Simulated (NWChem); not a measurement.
```
               SMILES     formula  geometry optimised at
-  ------------------  ----------  ---------------------
A     O=C1OC[Si@H]1Cl  C2H3ClO2Si          PBE0/def2-SVP
B           CCO[SiH3]     C2H8OSi          PBE0/def2-SVP
C   C(Cl)(=C[SiH3])Cl   C2H4Cl2Si          PBE0/def2-SVP
D  O=C1C[Si@@H](Cl)O1  C2H3ClO2Si          PBE0/def2-SVP
```

Problem. Rank by solvation free energy in water, lowest first, as NWChem gives it at PBE0/def2-SVP with SMD on gas-phase geometries. Flexible species stand in one conformer each, which need not be the lowest.

Solution. D (-5.2 kcal/mol), A (-3.8 kcal/mol), B (0.5 kcal/mol), C (2.4 kcal/mol)
